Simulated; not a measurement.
Calculated with an electronic-structure code (gas phase, PBE0-D4/def2-TZVP geometries, no zero-point term in ΔE). CCSD(T)/CBS adds triple-zeta CCSD(T) − MP2 to the extrapolated MP2 energy (def2 sets, frozen cores). Functionals use def2-TZVPP. B3LYP here is the variant with VWN-RPA as its local correlation; programs differ in this. Each species was taken in one conformer, which may not be the lowest.

Reaction (cleavage of the Si–Si bond): `C=N[SiH]([SiH3])Cl` + `C=N[SiH2]N` → `C=N[SiH2]N[SiH3]` + `C=N[SiH2]Cl`

```json
{"level": "PBE0-D4", "ΔE (kJ/mol)": "-40.6", "difference from CCSD(T)/CBS": "14.9"}
{"level": "B3LYP-D4", "ΔE (kJ/mol)": "-51.6", "difference from CCSD(T)/CBS": "3.9"}
{"level": "ωB97M-V", "ΔE (kJ/mol)": "-57.8", "difference from CCSD(T)/CBS": "-2.3"}
{"level": "B2PLYP", "ΔE (kJ/mol)": "-56.8", "difference from CCSD(T)/CBS": "-1.3"}
{"level": "PBE", "ΔE (kJ/mol)": "-32.9", "difference from CCSD(T)/CBS": "22.6"}
{"level": "r2SCAN", "ΔE (kJ/mol)": "-47.4", "difference from CCSD(T)/CBS": "8.1"}
{"level": "PBE0", "ΔE (kJ/mol)": "-40.6", "difference from CCSD(T)/CBS": "14.9"}
{"level": "B3LYP", "ΔE (kJ/mol)": "-51.6", "difference from CCSD(T)/CBS": "3.9"}
{"level": "HF/def2-TZVPP", "ΔE (kJ/mol)": "-72.4", "difference from CCSD(T)/CBS": "-16.9"}
{"level": "MP2/def2-TZVPP", "ΔE (kJ/mol)": "-62.7", "difference from CCSD(T)/CBS": "-7.2"}
{"level": "SCS-MP2/def2-TZVPP", "ΔE (kJ/mol)": "-65.7", "difference from CCSD(T)/CBS": "-10.2"}
{"level": "CCSD(T)/def2-TZVPP", "ΔE (kJ/mol)": "-56.4", "difference from CCSD(T)/CBS": "-0.9"}
{"level": "MP2/def2-QZVPP", "ΔE (kJ/mol)": "-62.7", "difference from CCSD(T)/CBS": "-7.2"}
{"level": "HF/CBS(def2)", "ΔE (kJ/mol)": "-74.2", "difference from CCSD(T)/CBS": "-18.7"}
{"level": "MP2/CBS(def2)", "ΔE (kJ/mol)": "-61.8", "difference from CCSD(T)/CBS": "-6.3"}
{"level": "CCSD/CBS(def2)", "ΔE (kJ/mol)": "-57.8", "difference from CCSD(T)/CBS": "-2.3"}
{"level": "CCSD(T)/CBS", "ΔE (kJ/mol)": "-55.5", "difference from CCSD(T)/CBS": "0"}
```

Largest T1 diagnostic among the species: 0.013.

In def2-TZVPP, CCSD(T) changes the Hartree–Fock value by +16.0 kJ/mol (the triples alone add +2.4 kJ/mol) and MP2 changes it by +9.7 kJ/mol. From PBE to PBE0 (25 % exact exchange), in def2-TZVPP and without D4, ΔE moves by −7.7 kJ/mol.

CCSD(T)/CBS has its own doubt, a few kJ/mol and more with outer-core shells, so smaller differences from it don't rank the levels.

Wall times of runs on species here (8 to 13 atoms): PBE0-D4/def2-TZVPP single point (4 runs), 2.3 to 4.4 s each; B3LYP-D4/def2-TZVPP single point (4 runs), 4.4 to 7 s each; wB97M-V/def2-TZVPP single point (4 runs), 8.5 to 15 s each; MP2/def2-QZVPP single point (4 runs), 19 to 33 s each; CCSD(T)/def2-TZVPP single point (4 runs), 62 s to 2.7 min each; PBE0-D4/def2-TZVP vibrational analysis (3 runs), 2 to 3.5 min each. They ran on 2 to 4 threads of various Arm Neoverse and Intel Xeon processors. The hosts were shared with other jobs. The program was a development build.
